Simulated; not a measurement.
Relaxation of [Cl4HSi2]+ (intended: bonds 4 Cl–Si, 1 H–Si, 1 Si–Si; every atom displaced at random, sigma 0.40 A). Method: B3LYP (VWN5)/def2-TZVP, restricted.

Input:
```yaml
crystal:
  periodic: [false, false, false]
  atoms:
    - { symbol: Cl, position_ang: [3.0969, -1.1532, 0.2255] }
    - { symbol: Si, position_ang: [0.9327, -0.3739, -0.5125] }
    - { symbol: Si, position_ang: [-0.5748, 0.0824, -0.0234] }
    - { symbol: Cl, position_ang: [-1.6808, -0.8303, 2.3606] }
    - { symbol: Cl, position_ang: [-1.733, -1.0399, -1.2854] }
    - { symbol: Cl, position_ang: [-1.7518, 2.3717, -0.6333] }
    - { symbol: H, position_ang: [1.7108, 0.9431, -0.1314] }
basis:
  gaussian: { orbitals: def2-TZVP }
hamiltonian:
  xc: b3lyp5
total_charge: 1
magnetization:
  spin_polarized: false
relax:
  f_tol: 0.004
  max_steps: 150
  escape_saddle: false
```

Output:

```
[...]
relax step   2: F+E_penalty+E_count = -65847.18498467 eV  Δ(F+E_penalty+E_count) = -7.611e0 eV  max|allowed force component| = 1.002e1 eV/Å  Δτ_max = 0.1982 Å  (49 SCF iters, accepted)
these checks for a lower state are left out or cut short: starts, cluster_reference, orbital_swaps, neighbouring_geometries, increment
integrals: 0.23 GiB planned
1618 factors; their error is unknown
mean field: 1.83 GiB planned
mean field -65850.81062480 eV, -2419.9726551788 hartree, gradient 1.3e-5 eV, S^2 0.000000; 0 other end points of the search recorded, 0 dependent functions left out
the calculation of the forces begins
reference -65850.81094330 eV, -2419.9726668836 hartree; 48, 48 occupied and 180, 180 virtual orbitals, 1618 factors
relax step   3: F+E_penalty+E_count = -65850.81062480 eV  Δ(F+E_penalty+E_count) = -3.626e0 eV  max|allowed force component| = 3.702e0 eV/Å  Δτ_max = 0.1945 Å  (39 SCF iters, accepted)
these checks for a lower state are left out or cut short: starts, cluster_reference, orbital_swaps, neighbouring_geometries, increment
integrals: 0.23 GiB planned
1618 factors; their error is unknown
mean field: 1.84 GiB planned
mean field -65852.50090489 eV, -2420.0347718263 hartree, gradient 2.0e-5 eV, S^2 0.000000; 0 other end points of the search recorded, 0 dependent functions left out
the calculation of the forces begins
reference -65852.50122132 eV, -2420.0347834549 hartree; 48, 48 occupied and 180, 180 virtual orbitals, 1618 factors
relax step   4: F+E_penalty+E_count = -65852.50090489 eV  Δ(F+E_penalty+E_count) = -1.690e0 eV  max|allowed force component| = 1.194e0 eV/Å  Δτ_max = 0.1971 Å  (35 SCF iters, accepted)
these checks for a lower state are left out or cut short: starts, cluster_reference, orbital_swaps, neighbouring_geometries, increment
integrals: 0.23 GiB planned
1618 factors; their error is unknown
mean field: 1.84 GiB planned
mean field -65853.15860190 eV, -2420.0589417457 hartree, gradient 1.3e-5 eV, S^2 0.000000; 0 other end points of the search recorded, 0 dependent functions left out
the calculation of the forces begins
reference -65853.15891811 eV, -2420.0589533663 hartree; 48, 48 occupied and 180, 180 virtual orbitals, 1618 factors
relax step   5: F+E_penalty+E_count = -65853.15860190 eV  Δ(F+E_penalty+E_count) = -6.577e-1 eV  max|allowed force component| = 9.419e-1 eV/Å  Δτ_max = 0.1949 Å  (35 SCF iters, accepted)
these checks for a lower state are left out or cut short: starts, cluster_reference, orbital_swaps, neighbouring_geometries, increment
integrals: 0.23 GiB planned
1618 factors; their error is unknown
mean field: 1.85 GiB planned
mean field evaluation 96: about -65852.9777 eV, gradient 8.3e0 eV
mean field -65853.32771701 eV, -2420.0651566115 hartree, gradient 2.6e-5 eV, S^2 0.000000; 0 other end points of the search recorded, 0 dependent functions left out
the calculation of the forces begins
reference -65853.32803310 eV, -2420.0651682273 hartree; 48, 48 occupied and 180, 180 virtual orbitals, 1618 factors
relax step   6: F+E_penalty+E_count = -65853.32771701 eV  Δ(F+E_penalty+E_count) = -1.691e-1 eV  max|allowed force component| = 4.057e-1 eV/Å  Δτ_max = 0.1987 Å  (31 SCF iters, accepted)
these checks for a lower state are left out or cut short: starts, cluster_reference, orbital_swaps, neighbouring_geometries, increment
integrals: 0.23 GiB planned
1618 factors; their error is unknown
mean field: 1.96 GiB planned
mean field -65853.37015833 eV, -2420.0667163011 hartree, gradient 1.3e-5 eV, S^2 0.000000; 0 other end points of the search recorded, 0 dependent functions left out
the calculation of the forces begins
reference -65853.37047514 eV, -2420.0667279437 hartree; 48, 48 occupied and 180, 180 virtual orbitals, 1618 factors
relax step   7: F+E_penalty+E_count = -65853.37015833 eV  Δ(F+E_penalty+E_count) = -4.244e-2 eV  max|allowed force component| = 3.187e-1 eV/Å  Δτ_max = 0.1953 Å  (30 SCF iters, accepted)
these checks for a lower state are left out or cut short: starts, cluster_reference, orbital_swaps, neighbouring_geometries, increment
integrals: 0.24 GiB planned
1618 factors; their error is unknown
mean field: 1.96 GiB planned
mean field -65853.38617063 eV, -2420.0673047421 hartree, gradient 1.4e-5 eV, S^2 0.000000; 0 other end points of the search recorded, 0 dependent functions left out
the calculation of the forces begins
reference -65853.38648646 eV, -2420.0673163490 hartree; 48, 48 occupied and 180, 180 virtual orbitals, 1618 factors
relax step   8: F+E_penalty+E_count = -65853.38617063 eV  Δ(F+E_penalty+E_count) = -1.601e-2 eV  max|allowed force component| = 1.486e-1 eV/Å  Δτ_max = 0.1321 Å  (31 SCF iters, accepted)
these checks for a lower state are left out or cut short: starts, cluster_reference, orbital_swaps, neighbouring_geometries, increment
integrals: 0.23 GiB planned
1618 factors; their error is unknown
mean field: 1.96 GiB planned
mean field -65853.38806867 eV, -2420.0673744939 hartree, gradient 8.3e-5 eV, S^2 0.000000; 0 other end points of the search recorded, 0 dependent functions left out
the calculation of the forces begins
reference -65853.38838432 eV, -2420.0673860938 hartree; 48, 48 occupied and 180, 180 virtual orbitals, 1618 factors
relax step   9: F+E_penalty+E_count = -65853.38806867 eV  Δ(F+E_penalty+E_count) = -1.898e-3 eV  max|allowed force component| = 6.421e-2 eV/Å  Δτ_max = 0.0289 Å  (28 SCF iters, accepted)
these checks for a lower state are left out or cut short: starts, cluster_reference, orbital_swaps, neighbouring_geometries, increment
integrals: 0.23 GiB planned
1618 factors; their error is unknown
mean field: 1.96 GiB planned
mean field -65853.38833125 eV, -2420.0673841436 hartree, gradient 8.0e-5 eV, S^2 0.000000; 0 other end points of the search recorded, 0 dependent functions left out
the calculation of the forces begins
reference -65853.38864708 eV, -2420.0673957503 hartree; 48, 48 occupied and 180, 180 virtual orbitals, 1618 factors
relax step  10: F+E_penalty+E_count = -65853.38833125 eV  Δ(F+E_penalty+E_count) = -2.626e-4 eV  max|allowed force component| = 2.577e-2 eV/Å  Δτ_max = 0.0130 Å  (29 SCF iters, accepted)
these checks for a lower state are left out or cut short: starts, cluster_reference, orbital_swaps, neighbouring_geometries, increment
integrals: 0.23 GiB planned
1618 factors; their error is unknown
mean field: 1.96 GiB planned
mean field evaluation 128: about -65853.2243 eV, gradient 3.3e-4 eV
mean field -65853.38833564 eV, -2420.0673843050 hartree, gradient 7.9e-5 eV, S^2 0.000000; 0 other end points of the search recorded, 0 dependent functions left out
the calculation of the forces begins
reference -65853.38865136 eV, -2420.0673959073 hartree; 48, 48 occupied and 180, 180 virtual orbitals, 1618 factors
relax step  11: F+E_penalty+E_count = -65853.38833564 eV  Δ(F+E_penalty+E_count) = -4.391e-6 eV  max|allowed force component| = 3.051e-2 eV/Å  Δτ_max = 0.0064 Å  (30 SCF iters, accepted)
these checks for a lower state are left out or cut short: starts, cluster_reference, orbital_swaps, neighbouring_geometries, increment
integrals: 0.23 GiB planned
1618 factors; their error is unknown
mean field: 1.96 GiB planned
mean field -65853.38840262 eV, -2420.0673867665 hartree, gradient 1.8e-5 eV, S^2 0.000000; 0 other end points of the search recorded, 0 dependent functions left out
the calculation of the forces begins
reference -65853.38871839 eV, -2420.0673983709 hartree; 48, 48 occupied and 180, 180 virtual orbitals, 1618 factors
relax step  12: F+E_penalty+E_count = -65853.38840262 eV  Δ(F+E_penalty+E_count) = -6.698e-5 eV  max|allowed force component| = 1.363e-3 eV/Å  Δτ_max = 0.0035 Å  (25 SCF iters, accepted)
integrals: 0.23 GiB planned
1618 factors; their error is unknown
mean field: 1.96 GiB planned
mean field -65853.38840262 eV, -2420.0673867665 hartree, gradient 1.8e-5 eV, S^2 0.000000; 1 other end points of the search recorded, 0 dependent functions left out
the calculation of the forces begins
reference -65853.38871839 eV, -2420.0673983709 hartree; 48, 48 occupied and 180, 180 virtual orbitals, 1618 factors
Total energy: -65853.38871839 eV, -2420.0673983709 hartree
Atom 0 at     2.413686    -1.501142     0.148425 Å, force     0.000104     0.000119    -0.000044 eV/Å
Atom 1 at     1.304616     0.119687    -0.113084 Å, force     0.001160     0.000512    -0.000089 eV/Å
Atom 2 at    -1.084938     0.029338     0.067261 Å, force     0.000101    -0.000574     0.000871 eV/Å
Atom 3 at    -1.428112    -0.603026     1.948741 Å, force    -0.000065    -0.000063     0.000452 eV/Å
Atom 4 at    -1.651758    -1.278972    -1.355650 Å, force    -0.000008    -0.000326    -0.000865 eV/Å
Atom 5 at    -1.678352     1.922093    -0.279678 Å, force    -0.001007     0.001363    -0.000329 eV/Å
Atom 6 at     2.124859     1.311922    -0.415914 Å, force    -0.000284    -0.001030     0.000004 eV/Å
Dipole moment:     0.925168     0.203267    -0.104855 e Å
```

Vibrations at the relaxed geometry, end of the output:

```
WARN: phonons: modes at or below zero, which the zero-point energy, F, S and C_V leave out: 1, the lowest at -30.11 cm⁻¹ …
Total energy: -65853.38870161 eV, -2420.0673977540 hartree
Atom 0 at     2.413686    -1.501143     0.148425 Å, force     0.000012     0.000200    -0.000139 eV/Å
Atom 1 at     1.304616     0.119687    -0.113084 Å, force     0.001181     0.000425     0.000008 eV/Å
Atom 2 at    -1.084938     0.029338     0.067261 Å, force     0.000164    -0.000440     0.000935 eV/Å
Atom 3 at    -1.428112    -0.603026     1.948741 Å, force    -0.000075    -0.000109     0.000430 eV/Å
Atom 4 at    -1.651758    -1.278972    -1.355650 Å, force    -0.000007    -0.000403    -0.000855 eV/Å
Atom 5 at    -1.678352     1.922093    -0.279678 Å, force    -0.001015     0.001351    -0.000390 eV/Å
Atom 6 at     2.124859     1.311922    -0.415914 Å, force    -0.000258    -0.001024     0.000010 eV/Å
Dipole moment:     0.925168     0.203274    -0.104855 e Å
Vibrations: -30.11 55.55 59.95 132.69 170.60 177.52 219.73 353.80 444.96 482.68 632.21 637.88 648.20 789.62 2252.33 cm⁻¹, zero-point energy 0.437523 eV
```

Outcome: the intended bonds are there; probably a shallow saddle point (30i cm⁻¹; another run reaches a lower structure with the same bonds). Another start of this set ends 0.32 kcal/mol lower at this level (same bonds; that end against this one: another conformation, Cl–Si–Si–Cl torsions 1/120/122° against 60/180°; Cs). Bonds are judged by distance (1.2 times the sum of covalent radii, 1.32 for bridging hydrogen, 1.5 where pieces are held stiffly; atoms across a flat four-ring of two O, N, S or halogen bridges, and doubly bridged s-block atoms, are not joined).
